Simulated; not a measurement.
Species: Tb+. Configuration: [Xe] 4f9 6s1. All-electron calculation, non-relativistic Kohn-Sham, exchange-only PBE, spin-polarised, spherical densities, point nucleus; open shells are filled with parallel spins first (spin-orbit coupling, left out, can overturn this in heavy ions); relativity is left out, which matters for an element this heavy. Program: a radial shooting solver on a logarithmic mesh with Libxc functionals.

Local quantities along the radius. ELF = 1/(1 + alpha^2) is the electron localisation function; alpha = (tau - tau_W)/tau_unif compares the Pauli kinetic energy density with that of the uniform gas (summed over spins); 4 pi r^2 rho is in e/bohr.

| r (bohr) | ELF | alpha | 4 pi r^2 rho |
|---|---|---|---|
| 0.001667 | 0.999 | 0.02462 | 5.502 |
| 0.001957 | 0.999 | 0.02590 | 7.297 |
| 0.002278 | 0.999 | 0.02740 | 9.485 |
| 0.002652 | 0.999 | 0.02925 | 12.25 |
| 0.003112 | 0.999 | 0.03172 | 15.89 |
| 0.003623 | 0.999 | 0.03470 | 20.15 |
| 0.004217 | 0.999 | 0.03853 | 25.28 |
| 0.00491 | 0.998 | 0.04354 | 31.33 |
| 0.005761 | 0.997 | 0.05060 | 38.64 |
| 0.006707 | 0.996 | 0.05980 | 46.35 |
| 0.007808 | 0.995 | 0.07260 | 54.53 |
| 0.009163 | 0.992 | 0.09208 | 63.16 |
| 0.01067 | 0.986 | 0.1196 | 70.73 |
| 0.01242 | 0.975 | 0.1615 | 76.96 |
| 0.01446 | 0.951 | 0.2270 | 81.17 |
| 0.01697 | 0.897 | 0.3381 | 82.88 |
| 0.01975 | 0.795 | 0.5074 | 81.91 |
| 0.02299 | 0.633 | 0.7611 | 79.14 |
| 0.02698 | 0.451 | 1.103 | 75.90 |
| 0.03141 | 0.344 | 1.381 | 74.62 |
| 0.03657 | 0.329 | 1.429 | 77.04 |
| 0.04257 | 0.403 | 1.217 | 83.99 |
| 0.04996 | 0.546 | 0.9119 | 94.99 |
| 0.05816 | 0.669 | 0.7035 | 105.6 |
| 0.06771 | 0.726 | 0.6145 | 112.0 |
| 0.07945 | 0.700 | 0.6543 | 110.8 |
| 0.0925 | 0.586 | 0.8398 | 102.8 |
| 0.1077 | 0.431 | 1.149 | 92.99 |
| 0.1254 | 0.356 | 1.345 | 87.84 |
| 0.1471 | 0.429 | 1.153 | 90.91 |
| 0.1713 | 0.592 | 0.8296 | 97.82 |
| 0.1994 | 0.712 | 0.6367 | 99.42 |
| 0.234 | 0.716 | 0.6294 | 88.20 |
| 0.2724 | 0.555 | 0.8956 | 68.28 |
| 0.3171 | 0.296 | 1.544 | 50.41 |
| 0.3691 | 0.245 | 1.755 | 43.79 |
| 0.4332 | 0.467 | 1.069 | 47.88 |
| 0.5043 | 0.682 | 0.6827 | 52.45 |
| 0.5871 | 0.732 | 0.6052 | 49.55 |
| 0.689 | 0.652 | 0.7302 | 38.59 |
| 0.8021 | 0.474 | 1.053 | 26.61 |
| 0.9337 | 0.318 | 1.463 | 17.96 |
| 1.087 | 0.314 | 1.479 | 13.36 |
| 1.276 | 0.461 | 1.080 | 10.83 |
| 1.485 | 0.605 | 0.8078 | 8.685 |
| 1.729 | 0.636 | 0.7558 | 6.227 |
| 2.029 | 0.526 | 0.9496 | 3.765 |
| 2.362 | 0.304 | 1.515 | 2.057 |
| 2.75 | 0.142 | 2.458 | 1.077 |
| 3.201 | 0.138 | 2.495 | 0.6200 |
| 3.756 | 0.378 | 1.284 | 0.4109 |
| 4.373 | 0.779 | 0.5322 | 0.2866 |
| 5.091 | 0.948 | 0.2336 | 0.1776 |
| 5.974 | 0.987 | 0.1167 | 0.08728 |
| 6.955 | 0.994 | 0.07475 | 0.03494 |
| 8.096 | 0.996 | 0.06359 | 0.01048 |
| 9.426 | 0.994 | 0.07672 | 0.002231 |
| 11.06 | 0.981 | 0.1390 | 0.0002876 |

On this mesh the ELF has minima near r = 0.037, 0.13, 0.37, 1.1, 3.2 bohr, which separate the shells, and maxima near 0.068 (0.73), 0.23 (0.72), 0.59 (0.73), 1.7 (0.64), 8.1 (1.00).

Self-consistent cycle (total energy in hartree, residual of the potential): 1: -11223.22546, 4e+00; 2: -11225.32449, 2e+00; 3: -11225.87900, 8e-01; 4: -11225.86576, 4e-01; 5: -11225.86531, 4e-01; 6: -11225.89632, 6e-02; 7: -11225.89688, 4e-02; 8: -11225.89727, 4e-03; 9: -11225.89728, 1e-03; 10: -11225.89728, 3e-04; 11: -11225.89728, 2e-06; 12: -11225.89728, 4e-07; 13: -11225.89728, 7e-08; 14: -11225.89728, 2e-07; 15: -11225.89728, 4e-09.

The calculation behind this took 0.31 s of wall time on one thread (processor not recorded).
